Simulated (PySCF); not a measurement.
# How methods differ on the ionisation energy of Rn²⁺

Rn²⁺ [Xe] 4f14 5d10 6s2 6p4 (3P) → Rn³⁺ [Xe] 4f14 5d10 6s2 6p3 (4S), as a difference of total energies. All numbers are calculated (PySCF 2.14, scalar relativity by spin-free X2C-1e, in x2c-TZVPPall (11s7p6d3f, 83 functions)). Correlated levels: valence: [Xe] 4f14 5d10 frozen. The calculations carry no spin-orbit coupling.

| method | ionisation energy (eV) |
| --- | --- |
| UHF | 27.557 |
| MP2 (valence) | 28.167 |
| SCS-MP2 (valence) | 28.230 |
| CCSD (valence) | 28.298 |
| CCSD(T) (valence) | 28.317 |

Question: How much does correlation contribute at CCSD(T) (valence)?

Answer: 28.317 − (27.557) = 0.760 eV, measured against UHF.

Spin-orbit coupling is strong in these open shells (close to jj coupling). The scalar numbers leave it out and a first-order estimate fails, so it can dominate the gap to the real levels.

Errors of the correlated levels include the incompleteness of this basis and the frozen core.

For comparison: 29.4 ± 1 eV (semi-empirical (NIST evaluation); NIST Atomic Spectra Database, ionization energies).
